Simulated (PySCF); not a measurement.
Spectrum to structure. The calculation used TDDFT CAM-B3LYP/def2-SVPD, vertical, gas phase, core orbitals frozen in the response (PySCF 2.14.0, density-fitted response routines). Geometries: GFN2-xTB, one conformer each.

```json
{"state": "S1", "E (eV)": "5.89", "f": "0.0019"}
{"state": "S2", "E (eV)": "6.04", "f": "0.036"}
{"state": "S3", "E (eV)": "6.17", "f": "0.040"}
{"state": "S4", "E (eV)": "6.19", "f": "0.043"}
{"state": "S5", "E (eV)": "6.37", "f": "0.027"}
{"state": "S6", "E (eV)": "6.39", "f": "0.032"}
{"state": "S7", "E (eV)": "6.55", "f": "0.0011"}
{"state": "S8", "E (eV)": "6.73", "f": "0.026"}
```

**Question.** Which candidate is it?
A. `C1(=C(CC)P1)C(F)(F)F`
B. `C[P@@]1(=S)CC=C(F)C1`
C. `FC1=CCC=C[C@@H]1F`

**Answer.** B. Its S1 lies at 5.89 eV; the nearest of the others has S1 at 5.29 eV. S1 is HOMO→LUMO (52%), HOMO→LUMO+1 (10%). Löwdin shares by element: HOMO sulfur 74%, phosphorus 14%, carbon 5% or more; LUMO carbon 58% or more (atoms not listed hold the other 42%). At the same level the other candidates give, for their lowest levels:
- `CCC1=C(C(F)(F)F)P1`: 5.29 eV (f 0.018); 5.49 eV (f 0.021); 5.84 eV (f 0.004); 6.44 eV (f 0.032); 6.82 eV (f 0.026); T1 3.93 eV; HOMO -8.56, LUMO 0.20 eV
- `FC1=CCC=C[C@@H]1F`: 6.54 eV (f 0.048); 6.87 eV (f 0.039); 7.19 eV (f 0.090); 7.38 eV (f 0.002); 7.56 eV (f 0.029); T1 4.31 eV; HOMO -8.99, LUMO 0.60 eV
Triplets come from the Tamm–Dancoff approximation.

Run times: 3 timed runs behind this (TDDFT CAM-B3LYP/def2-SVPD; inputs of 14 to 16 atoms) took 46 s to 2.4 min of wall time each, on one thread (processor not recorded).
